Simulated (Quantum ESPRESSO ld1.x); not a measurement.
Neutral radon, configuration [Rn] (the NIST ground configuration). Calculated with ld1.x of Quantum ESPRESSO 7.5: scalar-relativistic Kohn-Sham, LDA (Slater exchange, VWN5 correlation), spin-unpolarised, spherical densities, point nucleus.

Radial electron density D(r) = 4 pi r^2 rho(r):

```
   r/bohr * D(r) (the largest magnitude, 165, reaches the edge; | marks zero)
0.0006903 |  *
0.0008166 |   *
 0.000966 |    *
 0.001134 |     *
 0.001341 |       *
 0.001586 |         *
 0.001876 |           *
  0.00222 |              *
 0.002626 |                 *
 0.003106 |                    *
 0.003645 |                        *
 0.004312 |                            *
 0.005101 |                               *
 0.006034 |                                   *
 0.007138 |                                     *
 0.008444 |                                       *
 0.009988 |                                        *
  0.01172 |                                       *
  0.01387 |                                     *
   0.0164 |                                    *
   0.0194 |                                   *
  0.02295 |                                    *
  0.02715 |                                        *
  0.03212 |                                              *
  0.03769 |                                                   *
  0.04459 |                                                      *
  0.05274 |                                                     *
  0.06239 |                                                *
   0.0738 |                                            *
  0.08731 |                                           *
   0.1033 |                                               *
   0.1212 |                                                   *
   0.1434 |                                                  *
   0.1696 |                                          *
   0.2006 |                                 *
   0.2373 |                              *
   0.2807 |                                 *
   0.3321 |                                   *
   0.3897 |                               *
    0.461 |                      *
   0.5453 |              *
   0.6451 |           *
   0.7631 |         *
   0.9027 |        *
    1.068 |     *
    1.253 |   *
    1.482 |  *
    1.754 | *
    2.074 | *
    2.454 |*
    2.903 |*
    3.434 *
     4.03 *
    4.767 *
    5.639 *
     6.67 *
     7.89 *
    9.334 *
```

D(r) has 4 maxima, at r = 0.00975, 0.0464, 0.129, 0.327 bohr, and minima at 0.0192, 0.0826, 0.232 bohr, inside which lie 1.87, 10.93, 30.03 electrons.

The run behind this took 1.1 s (wall time) on one thread (processor not recorded).
